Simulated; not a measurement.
The americium ion Am+, [Rn] 5f7 7s1. Calculated with a radial shooting solver on a logarithmic mesh with Libxc functionals: non-relativistic Kohn-Sham, PBE, spin-polarised, spherical densities, point nucleus. Every spin shell is full or empty, so the densities are truly spherical. Functionals are evaluated on that one density, not self-consistently. Rank these orbital-free kinetic functionals by their error against the exact value of the orbitals, and give that value: Thomas-Fermi, TF + vW/9, TF + vW/5, LC94, APBEK, Thakkar, Pearson, LKT, PG1, DePristo-Kress.

Answer. Exact: 27694.8 hartree. From best to worst, with 100 (|E| - |E exact|)/|E exact| (equal figures are ties): LC94 +0.04, APBEK +0.06, DePristo-Kress -0.19, TF + vW/9 -0.64, Pearson -0.77, Thakkar -0.81, TF + vW/5 +2.33, Thomas-Fermi -4.35, PG1 +11.62, LKT +14.93.

The run behind this took 0.68 s (wall time) on one thread (processor not recorded).
